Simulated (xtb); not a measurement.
Species: Al7N7H20 rod of 2 cages (charge 0, multiplicity 1).

All values below come from GFN2-xTB (xtb 6.7.1).

```
xtb start.xyz --ohess tight --gfn 2 --chrg 0 --uhf 0 --iterations 400

# start.xyz
34

Al     1.628588    -0.656210    -0.738180
N      0.609571    -1.576737     0.550570
N      0.548893     0.609400    -1.576657
N      2.675466     0.557488     0.513843
Al    -0.588178    -2.729797    -0.457655
Al    -0.458162    -0.589018    -2.729861
Al    -0.655521    -0.737953     1.630353
Al    -0.738703     1.629597    -0.655534
Al     1.682224     1.681978     1.681823
N     -1.591838    -1.592418    -1.591840
N     -1.576719     0.549485     0.610434
N      0.558249     0.514677     2.676499
N      0.514047     2.675601     0.557842
Al    -2.728870    -0.457058    -0.589726
H      2.779827    -1.404514    -1.410654
H      1.129112    -2.269534     1.100852
H      1.100001     1.129140    -2.268766
H      3.292960    -0.090490     1.040757
H      3.295274     1.056982    -0.096026
H      0.505269    -3.529240    -1.374039
H     -1.419431    -3.444435     0.578764
H      0.579627    -1.420330    -3.443567
H     -1.374183     0.502610    -3.531564
H     -1.404190    -1.410691     2.780865
H     -1.410691     2.780277    -1.404032
H      2.562428     2.562262     2.560947
H     -2.184688    -2.184849    -2.183690
H     -2.269621     1.099942     1.129858
H     -0.089374     1.041532     3.294248
H      1.058056    -0.095319     3.295997
H     -0.096333     3.294708     1.057483
H      1.040461     3.293599    -0.089976
H     -3.440729     0.582207    -1.420653
H     -3.532544    -1.372769     0.501488
```

Output:

```
[...]
    33   1 H    0.971 --    14 Al   0.647     8 Al   0.159
    34   1 H    0.941 --    14 Al   0.816
 ---------------------------------------------------------------------------

Topologies differ in total number of bonds
Writing topology from bond orders to xtbtopo.mol

molecular dipole:
                 x           y           z       tot (Debye)
 q only:        1.863       1.861       1.862
   full:        2.059       2.057       2.058       9.060
molecular quadrupole (traceless):
                xx          xy          yy          xz          yz          zz
 q only:       -0.005       0.123       0.006       0.119       0.121      -0.001
  q+dip:       -0.005      -1.053       0.006      -1.056      -1.054      -0.001
   full:       -0.005       2.286       0.007       2.280       2.281      -0.002

           -------------------------------------------------
          |                Geometry Summary                 |
           -------------------------------------------------

      molecular mass/u    :      307.0765072
   center of mass at/Å    :       -0.0930232      -0.0930579      -0.0930307
  moments of inertia/u·Å² :        0.9249433E+03   0.1529944E+04   0.1529948E+04
rotational constants/cm⁻¹ :        0.1822558E-01   0.1101847E-01   0.1101844E-01

 * 29 selected distances

     #   Z          #   Z                                           value/Å
     1  13 Al       2   7 N                                       1.8885570
     1  13 Al       3   7 N                                       1.9027516
     2   7 N        7  13 Al                                      1.9027589
     3   7 N        8  13 Al                                      1.8885712
     4   7 N        9  13 Al                                      1.8856398
     5  13 Al      10   7 N                                       1.8822468
     6  13 Al      10   7 N                                       1.8822491
     7  13 Al      11   7 N                                       1.8885656
     8  13 Al      11   7 N                                       1.9027599 (max)
     9  13 Al      12   7 N                                       1.8856404
     9  13 Al      13   7 N                                       1.8856264
    10   7 N       14  13 Al                                      1.8822441
     1  13 Al      15   1 H                                       1.5409716
     2   7 N       16   1 H                                       1.0254550
     3   7 N       17   1 H                                       1.0254584
     4   7 N       18   1 H                                       1.0210193
     4   7 N       19   1 H                                       1.0207668 (min)
     5  13 Al      20   1 H                                       1.5489239
     6  13 Al      23   1 H                                       1.5489581
     7  13 Al      24   1 H                                       1.5409530
     8  13 Al      25   1 H                                       1.5409813
     9  13 Al      26   1 H                                       1.5229194
    10   7 N       27   1 H                                       1.0216692
    11   7 N       28   1 H                                       1.0254592
    12   7 N       29   1 H                                       1.0210220
    12   7 N       30   1 H                                       1.0207674
    13   7 N       31   1 H                                       1.0207685
    13   7 N       32   1 H                                       1.0210215
    14  13 Al      34   1 H                                       1.5489938

 * 3 distinct bonds (by element types)

   Z      Z             #   av. dist./Å        max./Å        min./Å
   1 H    7 N          10     1.0223407     1.0254592     1.0207668
   1 H   13 Al          7     1.5418144     1.5489938     1.5229194
   7 N   13 Al         12     1.8898009     1.9027599     1.8822441

           -------------------------------------------------
          |               Frequency Printout                |
           -------------------------------------------------
 projected vibrational frequencies (cm⁻¹)
eigval :       -0.00    -0.00     0.00     0.00     0.00     0.00
eigval :       90.57    90.59   103.88   113.53   113.54   119.97
eigval :      140.04   140.05   156.55   159.53   159.54   165.56
eigval :      185.57   185.59   212.13   212.14   242.73   257.12
eigval :      290.97   290.98   295.98   321.77   321.79   327.90
eigval :      360.04   360.06   361.92   389.27   400.78   400.80
eigval :      412.40   415.78   415.81   438.59   444.24   444.26
eigval :      477.71   477.72   493.55   503.23   503.24   512.98
eigval :      532.93   532.94   548.67   550.80   559.50   559.52
eigval :      575.14   575.15   601.64   601.66   621.43   630.76
eigval :      630.78   651.69   656.91   656.92   680.67   712.22
eigval :      712.24   727.34   727.35   737.98   760.81   760.83
eigval :      775.43   790.50   790.52   797.40   861.11   861.17
eigval :      862.97  1425.98  1439.15  1439.19  1440.63  1440.66
eigval :     1449.38  1769.96  1774.43  1774.63  1802.77  1802.86
eigval :     1806.74  1913.63  3182.25  3190.42  3190.45  3229.06
eigval :     3280.97  3281.19  3281.21  3301.63  3306.94  3306.95
 reduced masses (amu)
   1: 19.65   2: 20.41   3: 21.33   4: 20.59   5: 20.22   6: 20.65   7: 20.77   8: 20.78
   9: 12.40  10: 20.25  11: 20.25  12: 19.22  13: 19.79  14: 19.79  15: 19.00  16: 17.33
  17: 17.33  18: 21.70  19: 14.17  20: 14.17  21: 17.33  22: 17.33  23: 15.73  24:  6.54
  25:  7.76  26:  7.76  27: 18.21  28:  9.28  29:  9.28  30: 12.95  31:  8.66  32:  8.66
  33:  4.23  34: 11.83  35:  9.76  36:  9.76  37: 14.48  38:  5.76  39:  5.76  40: 15.32
  41:  9.12  42:  9.12  43:  9.18  44:  9.18  45:  8.48  46:  5.97  47:  5.97  48: 13.10
  49:  7.91  50:  7.91  51: 10.40  52:  2.33  53:  9.50  54:  9.50  55:  7.15  56:  7.15
  57:  7.97  58:  7.97  59: 13.76  60:  6.38  61:  6.38  62:  6.31  63:  7.07  64:  7.07
  65:  4.47  66:  8.50  67:  8.50  68:  7.53  69:  7.53  70:  7.49  71:  5.63  72:  5.63
  73:  4.01  74:  8.10  75:  8.10  76:  5.86  77:  2.09  78:  2.09  79:  1.96  80:  1.57
  81:  1.90  82:  1.91  83:  1.95  84:  1.94  85:  2.06  86:  1.82  87:  1.85  88:  1.85
  89:  1.86  90:  1.86  91:  1.90  92:  1.88  93:  1.86  94:  1.85  95:  1.85  96:  1.86
  97:  2.05  98:  2.03  99:  2.03 100:  1.59 101:  1.59 102:  1.59
 IR intensities (km·mol⁻¹)
   1:  0.81   2:  0.21   3:  0.83   4:  1.09   5:  0.24   6:  1.36   7:  3.09   8:  3.09
   9:  0.26  10:  0.26  11:  0.26  12:  2.61  13:  2.13  14:  2.13  15:  6.87  16:  6.08
  17:  6.08  18:  7.70  19:  2.33  20:  2.33  21:  0.80  22:  0.80  23:  4.29  24:  2.33
  25: 30.02  26: 29.98  27:  0.38  28:  4.56  29:  4.56  30:  7.47  31: 11.36  32: 11.37
  33:  2.19  34:  0.02  35: 88.26  36: 88.38  37: 41.58  38: 10.91  39: 10.86  40:  1.10
  41:  8.14  42:  8.15  43:  3.95  44:  3.98  45:  0.02  46: 61.32  47: 61.39  48:173.53
  49: 38.92  50: 39.00  51: 75.90  52: 10.75  53: 17.24  54: 17.24  55: 43.54  56: 43.53
Refinement of some symmetry elements was terminated before convergence was reached.
Some symmetry elements may remain unidentified.
Molecule has the following symmetry elements: (C3)
It seems to be the C3 point group
  57: 70.26  58: 70.24  59: 17.51  60: 77.14  61: 77.13  62: 15.69  63:158.83  64:158.91
  65: 96.06  66:264.42  67:265.14  68:407.34  69:407.17  70:******  71:725.95  72:725.92
  73: 61.50  74:505.65  75:505.35  76:124.41  77: 32.54  78: 32.54  79:  8.56  80: 23.52
  81: 98.10  82: 91.23  83:346.22  84:354.06  85: 30.00  86:354.98  87:400.41  88:399.11
  89:756.77  90:755.24  91:  1.07  92:482.45  93:  1.59  94:  1.86  95:  1.86  96:  0.16
  97:  0.06  98:  0.50  99:  0.50 100: 10.56 101: 12.69 102: 12.70
 Raman intensities (Ä⁴*amu⁻¹)
   1:  0.00   2:  0.00   3:  0.00   4:  0.00   5:  0.00   6:  0.00   7:  0.00   8:  0.00
   9:  0.00  10:  0.00  11:  0.00  12:  0.00  13:  0.00  14:  0.00  15:  0.00  16:  0.00
  17:  0.00  18:  0.00  19:  0.00  20:  0.00  21:  0.00  22:  0.00  23:  0.00  24:  0.00
  25:  0.00  26:  0.00  27:  0.00  28:  0.00  29:  0.00  30:  0.00  31:  0.00  32:  0.00
  33:  0.00  34:  0.00  35:  0.00  36:  0.00  37:  0.00  38:  0.00  39:  0.00  40:  0.00
  41:  0.00  42:  0.00  43:  0.00  44:  0.00  45:  0.00  46:  0.00  47:  0.00  48:  0.00
  49:  0.00  50:  0.00  51:  0.00  52:  0.00  53:  0.00  54:  0.00  55:  0.00  56:  0.00
  57:  0.00  58:  0.00  59:  0.00  60:  0.00  61:  0.00  62:  0.00  63:  0.00  64:  0.00
  65:  0.00  66:  0.00  67:  0.00  68:  0.00  69:  0.00  70:  0.00  71:  0.00  72:  0.00
  73:  0.00  74:  0.00  75:  0.00  76:  0.00  77:  0.00  78:  0.00  79:  0.00  80:  0.00
  81:  0.00  82:  0.00  83:  0.00  84:  0.00  85:  0.00  86:  0.00  87:  0.00  88:  0.00
  89:  0.00  90:  0.00  91:  0.00  92:  0.00  93:  0.00  94:  0.00  95:  0.00  96:  0.00
  97:  0.00  98:  0.00  99:  0.00 100:  0.00 101:  0.00 102:  0.00
 output can be read by thermo (or use thermo option).
 writing <g98.out> molden fake output.
 recommended (thermochemical) frequency scaling factor: 1.0
           -------------------------------------------------
          |             Thermodynamic Functions             |
           -------------------------------------------------

c3  symmetry found (for desy threshold:  0.10E+00) used in thermo

          ...................................................
          :                      SETUP                      :
          :.................................................:
          :  # frequencies                          96      :
          :  # imaginary freq.                       0      :
          :  linear?                             false      :
          :  only rotor calc.                    false      :
          :  symmetry                               c3      :
          :  rotational number                       3      :
          :  scaling factor                  1.0000000      :
          :  rotor cutoff                   50.0000000 cm⁻¹ :
          :  imag. cutoff                  -20.0000000 cm⁻¹ :
          :.................................................:

    mode    ω/cm⁻¹     T·S(HO)/kcal·mol⁻¹    T·S(FR)/kcal·mol⁻¹   T·S(vib)
   ------------------------------------------------------------------------
       1     90.57    -1.08754 ( 91.50%)    -0.88050 (  8.50%)    -1.06994
       2     90.59    -1.08741 ( 91.51%)    -0.88043 (  8.49%)    -1.06984
       3    103.88    -1.00778 ( 94.91%)    -0.83989 (  5.09%)    -0.99923
       4    113.53    -0.95636 ( 96.37%)    -0.81359 (  3.63%)    -0.95119
       5    113.54    -0.95630 ( 96.38%)    -0.81356 (  3.62%)    -0.95113
       6    119.97    -0.92451 ( 97.07%)    -0.79724 (  2.93%)    -0.92078
       7    140.04    -0.83581 ( 98.40%)    -0.75142 (  1.60%)    -0.83446
       8    140.05    -0.83577 ( 98.40%)    -0.75140 (  1.60%)    -0.83443
       9    156.55    -0.77251 ( 98.97%)    -0.71840 (  1.03%)    -0.77196
      10    159.53    -0.76188 ( 99.04%)    -0.71282 (  0.96%)    -0.76141
      11    159.54    -0.76185 ( 99.04%)    -0.71281 (  0.96%)    -0.76138
      12    165.56    -0.74099 ( 99.17%)    -0.70183 (  0.83%)    -0.74067
      13    185.57    -0.67727 ( 99.48%)    -0.66803 (  0.52%)    -0.67722
      14    185.59    -0.67722 ( 99.48%)    -0.66800 (  0.52%)    -0.67717
      15    212.13    -0.60383 ( 99.69%)    -0.62841 (  0.31%)    -0.60390
      16    212.14    -0.60379 ( 99.69%)    -0.62839 (  0.31%)    -0.60387
      17    242.73    -0.53153 ( 99.82%)    -0.58849 (  0.18%)    -0.53164
      18    257.12    -0.50126 ( 99.86%)    -0.57143 (  0.14%)    -0.50136
      19    290.97    -0.43779 ( 99.91%)    -0.53480 (  0.09%)    -0.43787
      20    290.98    -0.43776 ( 99.91%)    -0.53479 (  0.09%)    -0.43785
      21    295.98    -0.42920 ( 99.92%)    -0.52974 (  0.08%)    -0.42928
   ------------------------------------------------------------------------

   temp. (K)  partition function   enthalpy   heat capacity  entropy
                                   cal/mol     cal/K/mol   cal/K/mol   J/K/mol
 298.15  VIB  0.379E+08            14395.796     96.686     82.760
         ROT  0.118E+07              888.752      2.981     30.773
         INT  0.450E+14            15284.548     99.667    113.533
         TR   0.521E+28             1481.254      4.968     43.043
         TOT                       16765.8023   104.6351   156.5760   655.1138

       T/K    H(0)-H(T)+PV         H(T)/Eh          T*S/Eh         G(T)/Eh
   ------------------------------------------------------------------------
    298.15    0.267180E-01    0.225799E+00    0.743943E-01    0.151405E+00
   ------------------------------------------------------------------------

         :::::::::::::::::::::::::::::::::::::::::::::::::::::
         ::                  THERMODYNAMIC                  ::
         :::::::::::::::::::::::::::::::::::::::::::::::::::::
         :: total free energy         -38.572361320152 Eh   ::
         ::.................................................::
         :: total energy              -38.723766135948 Eh   ::
         :: zero point energy           0.199081102430 Eh   ::
         :: G(RRHO) w/o ZPVE           -0.047676286634 Eh   ::
         :: G(RRHO) contrib.            0.151404815796 Eh   ::
         :::::::::::::::::::::::::::::::::::::::::::::::::::::

optimized geometry written to: xtbopt.xyz

           -------------------------------------------------
          | TOTAL ENERGY              -38.723766135948 Eh   |
          | TOTAL ENTHALPY            -38.497967026934 Eh   |
          | TOTAL FREE ENERGY         -38.572361320152 Eh   |
          | GRADIENT NORM               0.000156332557 Eh/α |
          | HOMO-LUMO GAP               5.580382022180 eV   |
           -------------------------------------------------

------------------------------------------------------------------------
```

Cost: about 14 core-seconds (a rough figure).
